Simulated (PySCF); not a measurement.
A side-by-side comparison of computed properties.

First species: C4H5P.
SMILES: `C=CP1C=C1`

Second species: C₄H₈ClFSi₂.
InChI=1S/C4H8ClFSi2/c1-2-7-4(6)8-3-5/h1,4H,3,7-8H2/t4-/m1/s1

Levels: B3LYP/def2-SVPD for dipole moment, HOMO energy, LUMO energy, HOMO–LUMO gap, static isotropic polarisability and electronic spatial extent ⟨r²⟩ about the centre of nuclear charge; TDDFT B3LYP/def2-SVPD for lowest singlet excitation; TDA B3LYP/def2-SVPD for lowest triplet excitation (Tamm–Dancoff); GFN2-xTB for rotational constant A and rotational constant C. Geometries: GFN2-xTB. Each species is one conformer at its optimised geometry, gas phase, non-relativistic unless stated; the electronic structure was computed with PySCF and density fitting.

Dipoles, sizes and rotational constants follow the conformer. The torsions of the flexible species, by atom-mapped SMILES:
- `[CH2:1]=[CH:2][P:3]1[CH:4]=[CH:5]1`: C1–C2–P3–C4 -159°
- `[CH:1]#[C:2][SiH2:3][C@@H:4]([F:5])[SiH2:6][CH2:7][Cl:8]`: C2–Si3–C4–F5 170°, Si3–C4–Si6–C7 59°, C4–Si6–C7–Cl8 58°

```json
{"property": "dipole moment", "column X": "1.34 D", "column Y": "1.96 D"}
{"property": "HOMO energy", "column X": "-6.64 eV", "column Y": "-7.87 eV"}
{"property": "LUMO energy", "column X": "-1.06 eV", "column Y": "-0.62 eV"}
{"property": "HOMO–LUMO gap", "column X": "5.58 eV", "column Y": "7.25 eV"}
{"property": "lowest singlet excitation", "column X": "4.57 eV", "column Y": "6.01 eV"}
{"property": "lowest triplet excitation (Tamm–Dancoff)", "column X": "3.81 eV", "column Y": "5.01 eV"}
{"property": "static isotropic polarisability", "column X": "71.7 au", "column Y": "111.2 au"}
{"property": "electronic spatial extent ⟨r²⟩ about the centre of nuclear charge", "column X": "531 bohr²", "column Y": "1800 bohr²"}
{"property": "rotational constant A", "column X": "12.078 GHz", "column Y": "1.227 GHz"}
{"property": "rotational constant C", "column X": "2.512 GHz", "column Y": "0.628 GHz"}
```

Which column belongs to which species?

Column X is the first species and column Y the second. The first has 10 atoms and 44 electrons, the second 16 and 86.

How does each property change from the first species to the second?

dipole moment +0.62 D; HOMO energy -1.23 eV; LUMO energy +0.44 eV; HOMO–LUMO gap +1.67 eV; lowest singlet excitation +1.44 eV; lowest triplet excitation (Tamm–Dancoff) +1.20 eV; static isotropic polarisability +39.5 au; electronic spatial extent ⟨r²⟩ about the centre of nuclear charge +1269 bohr²; rotational constant A -10.851 GHz; rotational constant C -1.884 GHz.

On the first: The vertical singlet–triplet gap S1 − T1 is 0.76 eV (TDDFT singlet less Tamm–Dancoff triplet; S1: HOMO→LUMO, weight 0.97; T1: HOMO→LUMO, weight 0.85). No computed singlet falls in the visible range (750 to 380 nm, 1.65 to 3.26 eV); S1 lies 1.31 eV above its blue end.

On the second: The polarisability is 16.47 Å³ as a volume (1 au = 0.148185 Å³), or 1.29 au for each of the 86 electrons. The principal polarisabilities are 93.8, 112.1 and 127.5 au; their mean is the isotropic value.

Of two timed runs behind this (TDDFT B3LYP/def2-SVPD; inputs of 10 to 16 atoms), the shorter took 13 s of wall time and the longer 1.7 min, on one thread of Arm Neoverse N1 (where recorded). Some hosts were shared, so the times are rough.
